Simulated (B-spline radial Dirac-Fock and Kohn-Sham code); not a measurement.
# Magnetic form factor of the 4d shell of Pa⁵⁴⁺

System: the Pa⁵⁴⁺ ion in the configuration [Kr] 4d1.

Model: relativistic Hartree-Fock (Dirac-Fock) wave functions, averaged over the configuration. Program: a B-spline atomic structure program. ⟨j_K⟩ is the integral of the 4d radial density with the spherical Bessel function j_K(4πsr), s = sin θ/λ.

| s (Å⁻¹) | ⟨j0⟩ | ⟨j2⟩ | ⟨j4⟩ |
| --- | --- | --- | --- |
| 0 | 1.0000 | 0.0000 | 0.0000 |
| 0.05 | 0.9980 | 0.0008 | 0.0000 |
| 0.06 | 0.9971 | 0.0011 | 0.0000 |
| 0.08 | 0.9949 | 0.0020 | 0.0000 |
| 0.09 | 0.9935 | 0.0026 | 0.0000 |
| 0.12 | 0.9885 | 0.0046 | 0.0000 |
| 0.14 | 0.9844 | 0.0062 | 0.0000 |
| 0.17 | 0.9771 | 0.0091 | 0.0000 |
| 0.21 | 0.9653 | 0.0138 | 0.0001 |
| 0.26 | 0.9472 | 0.0209 | 0.0002 |
| 0.32 | 0.9210 | 0.0311 | 0.0004 |
| 0.39 | 0.8847 | 0.0451 | 0.0008 |
| 0.48 | 0.8299 | 0.0657 | 0.0017 |
| 0.58 | 0.7605 | 0.0910 | 0.0035 |
| 0.71 | 0.6608 | 0.1254 | 0.0073 |
| 0.88 | 0.5233 | 0.1685 | 0.0155 |
| 1.07 | 0.3742 | 0.2072 | 0.0292 |
| 1.31 | 0.2127 | 0.2337 | 0.0523 |

Radial moments of the shell: ⟨r²⟩ = 0.1084, ⟨r⁴⟩ = 0.01708, ⟨r⁶⟩ = 0.003501 in powers of bohr.

Values without a named source are computed, but for edge energies of neutral atoms, which are taken from tables.
